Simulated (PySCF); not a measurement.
**RaP from Hartree–Fock to correlated methods**

State: doublet, unpaired electrons π ↑. Set-up: basis Ra cc-pVTZ-X2C, P cc-pVTZ-DK; spin-free X2C with a Gaussian nucleus; PySCF 2.14. De refers to Ra + P in their high-spin ground configurations, without counterpoise correction. The functionals are run spin-unrestricted. A positive dipole means Ra(−)P(+). Levels whose curve was spin-contaminated or gave no clean fit are not listed.

```json
{"Level": "ROHF", "Re (Å)": "2.878", "ωe (cm⁻¹)": "270", "De (eV)": "-0.79", "μ (D)": "-11.96", "CPU s a point (SCF and correlation, without the integrals)": "3.3"}
{"Level": "ROHF-MP2", "Re (Å)": "2.862", "ωe (cm⁻¹)": "248", "De (eV)": "0.86", "μ (D)": "n/a", "CPU s a point (SCF and correlation, without the integrals)": "6.4"}
{"Level": "ROHF-SCS-MP2", "Re (Å)": "2.879", "ωe (cm⁻¹)": "241", "De (eV)": "0.86", "μ (D)": "n/a", "CPU s a point (SCF and correlation, without the integrals)": "n/a"}
{"Level": "ROHF-CCSD", "Re (Å)": "2.875", "ωe (cm⁻¹)": "243", "De (eV)": "0.71", "μ (D)": "n/a", "CPU s a point (SCF and correlation, without the integrals)": "n/a"}
{"Level": "ROHF-CCSD(T)", "Re (Å)": "2.893", "ωe (cm⁻¹)": "248", "De (eV)": "0.99", "μ (D)": "n/a", "CPU s a point (SCF and correlation, without the integrals)": "240"}
{"Level": "PBE", "Re (Å)": "2.839", "ωe (cm⁻¹)": "265", "De (eV)": "1.65", "μ (D)": "-7.82", "CPU s a point (SCF and correlation, without the integrals)": "4.1"}
{"Level": "PBEsol", "Re (Å)": "2.814", "ωe (cm⁻¹)": "273", "De (eV)": "1.82", "μ (D)": "-7.78", "CPU s a point (SCF and correlation, without the integrals)": "4.1"}
{"Level": "PW91", "Re (Å)": "2.838", "ωe (cm⁻¹)": "266", "De (eV)": "1.69", "μ (D)": "-7.87", "CPU s a point (SCF and correlation, without the integrals)": "4"}
{"Level": "TPSS", "Re (Å)": "2.835", "ωe (cm⁻¹)": "270", "De (eV)": "1.77", "μ (D)": "-8.32", "CPU s a point (SCF and correlation, without the integrals)": "5.7"}
```

Q: Which functional lies closest to ROHF-CCSD(T) in De, which farthest, and by how much do they differ from it?

A: Closest is PBE (-5.4 pm in Re, +6.9 % in ωe, +0.66 eV in De against ROHF-CCSD(T) in the same basis), farthest PBEsol (-7.9 pm in Re, +10.1 % in ωe, +0.83 eV in De). CCSD(T) converges more slowly with the basis than the functionals do and binds too weakly in this one, so the order can change at the basis-set limit.

Q: What does second-order correlation do here, going from ROHF to ROHF-MP2?

A: ROHF-MP2 less ROHF: -1.6 pm in Re, -8.1 % in ωe, +1.65 eV in De. Correlation nearly always deepens the well. The bond shortens, as in weak, metallic or heavy-atom bonds, where dispersion and the correlation of outer-core electrons pull the atoms together.

Q: What does the triples do here, going from ROHF-CCSD to ROHF-CCSD(T)?

A: ROHF-CCSD(T) less ROHF-CCSD: +1.8 pm in Re, +2.1 % in ωe, +0.28 eV in De. Correlation nearly always deepens the well. The bond lengthens, as in strong covalent bonds, where excitations into antibonding orbitals dominate.

Correlated steps freeze 39 core orbitals. These are scalar-relativistic numbers at best; spin–orbit coupling would shift them, the dissociation energy most. The CCSD T1 diagnostic is raised, a sign that a single reference may not be enough here. UHF is strongly spin-contaminated for RaP, so the ROHF reference used there is far from stable. A negative De means that the minimum lies above the separated atoms at that level. The state is the lowest determinant that a PBE0 search found; another state may lie lower at other levels.

The whole job (state search and all levels along the bond) took about 40 min on 2 threads of Arm Neoverse V1 (shared host), peak memory 5.3 GiB.
